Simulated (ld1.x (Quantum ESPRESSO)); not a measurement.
## Building the RRKJ potential for S (Z = 16) (PBEsol, non-relativistic).

- Element: S
- Generator: ld1.x (Quantum ESPRESSO) 7.5
- Type: norm-conserving RRKJ (Kleinman–Bylander form)
- Functional: PBEsol
- Relativity: non-relativistic
- Frozen core: [Ne]
- Valence charge: 6
- Reference configuration: 3s2 3p3 (charge +1)
- Partial waves: 3s (bound): rc 1.10 bohr; 3p (bound): rc 1.60 bohr; 3d channel at 0.4 Ry: rc 1.20 bohr
- Local potential: the d channel
- Core correction: none

All-electron outer shells of the reference configuration (PBEsol, non-relativistic, ld1.x):

```tsv
shell	level (eV)	outermost node (bohr)	outermost maximum (bohr)
3s	-27.43	0.60	1.40
3p	-16.77	0.58	1.55
```

**Question.** Does this generation succeed?

**Answer.** No. ld1.x (Quantum ESPRESSO) 7.5 stopped with "compute_chi: n is too large": the Bessel-function wave could not be built (negative determinant in compute_phi), and the routine for χ then failed on it.

Cost: the run behind this lasted 0.96 s of wall time on one thread (processor not recorded).
